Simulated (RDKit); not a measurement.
Job for RDKit: UFF on FGeHO (SMILES [OH][Ge][F]), a point of a torsion scan.

```python
from rdkit import Chem
from rdkit.Chem import AllChem, rdDetermineBonds

blocks = [
'''4

O    -0.86815093    0.12512624    0.07920482
Ge    0.65784877    0.88892713   -0.08531844
F     0.65594689    1.20284533   -1.91217193
H    -1.55873388   -0.51809698   -0.05003336
''',
]
mol = None
for b in blocks:
    f = Chem.MolFromXYZBlock(b)
    rdDetermineBonds.DetermineBonds(f, charge=0)
    mol = f if mol is None else Chem.CombineMols(mol, f)
Chem.SanitizeMol(mol)
print(Chem.MolToSmiles(Chem.RemoveHs(mol)))
ff = AllChem.UFFGetMoleculeForceField(mol, vdwThresh=100.0, ignoreInterfragInteractions=False)
e = ff.CalcEnergy()
print(f'UFF energy {e:.6f} kcal/mol')
```

Program output:

```
UFFTYPER: Unrecognized atom type: Ge2 (1)
[H]/[O+]=[Ge-]\[F]
UFF energy 0.075738 kcal/mol
```

The run finished, but UFF has no parameters for the atom type Ge2, so the energy can't be trusted. RDKit also read the Ge–O bond as a charge-separated double bond, not the single bond of [OH][Ge][F].

Cost: about 0.010 core-seconds (a rough figure).
